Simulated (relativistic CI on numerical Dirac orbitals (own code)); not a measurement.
Cf XXIX: sensitivity of the levels to the model

Base calculation: Dirac-Coulomb-Breit CI, KLI orbitals optimised for each configuration, a model potential for QED, unscaled Slater integrals.

CI space (outside the closed core [Kr] 4d10 4f14): 5s2 5p6 5d2, 5s2 5p6 5d 5f, 5s2 5p5 5d3, 5s2 5p6 5d 6s, 5s2 5p6 5d 5g, 5s 5p6 5d3, 5s2 5p5 5d2 5f, 5s2 5p6 5d 6p, 5s2 5p6 5f 6s, 5s2 5p5 5d2 5g, 5s 5p6 5d2 5f, 5s2 5p6 5f2, 5s2 5p5 5f3, 5s2 5p6 6s2, 5s2 5p5 5f 6s2. Double excitations out of closed p, d and f shells are left out; levels of such configurations are missing from the list, as are those of other unlisted configurations, and high levels can miss mixing partners. These lack a partner that the ground configuration has and come out too high: 5s2 5p5 5d2 5g, 5s 5p6 5d2 5f.

The lowest level and the first level of each name with at least 55 % of one term (blank where a level has no safe partner in the second run):

| Level | Base (cm⁻¹) | Shift (cm⁻¹) |
| --- | --- | --- |
| 5s2 5p6 5d2 3F_2 | 0 | 0 |
| 5s2 5p6 5d2 3P_0 | 46569 | -19716 |
| 5s2 5p6 5d2 3F_3 | 130011 | -130011 |
| 5s2 5p6 5d2 3P_1 | 158044 | -131191 |
| 5s2 5p6 5d2 1G_4 | 158619 |  |
| 5s2 5p6 5d2 3F_4 | 277445 |  |
| 5s2 5p6 5d2 1S_0 | 347686 | -239954 |
| 5s2 5p5 5d3 5D°_0 | 980782 | -121372 |
| 5s2 5p5 5d3 3I°_7 | 1248598 | -316123 |

At this charge energies of transitions that change n are usually good to better than 1 %, and those within a shell (Δn = 0) to a few per cent. Terms inside the open d or f shell come out 10 to 20 % too wide with unscaled integrals.

Problem. One thing was changed in a second run, which moved the levels as shown. Which?
A. valence Slater integrals scaled by 0.9
B. non-relativistic limit
C. configuration mixing switched off
D. QED terms removed
E. Breit term removed

Solution. B. Non-relativistic limit. Without relativity the fine structure collapses and s electrons lose their extra binding.

LS names give the leading component of a level, which can be under half, so a name can repeat, a term be missing and a line seem to break the LS rules.

Time and hardware: of two timed runs behind this, the shorter needed 0.85 s of wall time and the longer 1.3 s, on one thread of Intel Xeon 6975P-C (Granite Rapids). The hosts were shared with other jobs, which can slow a run.
